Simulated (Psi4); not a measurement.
HBe, charge +1, singlet, geometry from GFN2-xTB (such geometries of metal compounds can be far from the true shape) (a state made from the parent by changing its charge).

The Psi4 input:
```
memory 2 GB

molecule mol {
1 1
Be   -0.000000   -0.000000   -0.279547
H     0.000000    0.000000    1.118187
}

set {
  basis 6-31g**
  reference rks
}

energy('blyp')
print_variables()
```

Task: What does this run give for the total energy, nuclear repulsion energy, number of basis functions?

Result: 
```json
{
  "total_energy": "-14.9374 Eh",
  "nuclear_repulsion_energy": "1.5144 Eh",
  "number_of_basis_functions": "20"
}
```
